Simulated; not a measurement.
Reactions of ClF$_{2}$HOZr (`[OH][Zr]([F])([F])[Cl]`).

Program: an electronic-structure code. Geometries: PBE0-D4/def2-TZVP. ΔE: electronic, gas phase. CCSD(T)/CBS adds triple-zeta CCSD(T) − MP2 to the extrapolated MP2 energy (def2 sets, frozen cores). This one scheme is used for every species. DFT in def2-TZVPP. B3LYP here is the variant with VWN-RPA as its local correlation; programs differ in this. def2 core potentials past Kr. For I, Se, Zr outer-core shells are correlated without core-valence functions, which leaves a few kJ/mol of doubt a bond. Scalar relativity is left out up to krypton. One conformer a species, not always the lowest. Close contacts that the SMILES don't draw, and that count in the energies: H···Zr 2.72 Å in `C[Se][Zr]([F])([F])[Cl]`.

```tsv
reaction	PBE-D4 (kJ/mol)	B3LYP-D4 (kJ/mol)	B2PLYP (kJ/mol)	ωB97X-V (kJ/mol)	CCSD(T)/CBS(def2) (kJ/mol)
`[OH][Zr]([F])([F])[Cl]` + H₂Se → `[OH][Zr]([F])([F])[SeH]` + HCl	59	64	64	67	59
`[OH][Zr]([F])([F])[Cl]` + `C[SeH]` → `C[Se][Zr]([F])([F])[Cl]` + H₂O	34	44	46	52	34
`[OH][Zr]([F])([F])[Cl]` + `CCO` → `CC[O][Zr]([OH])([F])[Cl]` + H–F	34	30	31	37	23
`[OH][Zr]([F])([F])[Cl]` + HI → `[OH][Zr]([F])([Cl])[I]` + H–F	30	33	30	39	18
`[OH][Zr]([F])([F])[Cl]` + H₂S → `[OH][Zr]([F])([SH])[Cl]` + H–F	82	88	89	95	78
`[OH][Zr]([F])([F])[Cl]` + NH₃ → `[NH2][Zr]([OH])([F])[F]` + HCl	101	101	103	103	102
`[OH][Zr]([F])([F])[Cl]` + HCl → `[F][Zr]([F])([Cl])[Cl]` + H₂O	-24	-21	-20	-17	-23
`[OH][Zr]([F])([F])[Cl]` + H₂Se → `[OH][Zr]([F])([Cl])[SeH]` + H–F	76	81	81	90	68
```

Largest T1 diagnostic: 0.017, for `[OH][Zr]([F])([SH])[Cl]`.

Wall-clock times of runs on species here (2 to 13 atoms): PBE-D4/def2-TZVPP single point (18 runs), 0.2 to 7 s each on 2 to 4 threads, plus one NVIDIA H100 GPU for 2 of the runs; PBE0-D4/def2-TZVP vibrational analysis (15 runs), 0.8 s to 2.1 min each on 2 to 4 threads, plus one NVIDIA H100 GPU for 2 of the runs. They ran on various AMD EPYC, Arm Neoverse and Intel Xeon processors (where recorded). Some hosts and some GPUs were shared, so the times are rough. The program was a development build.
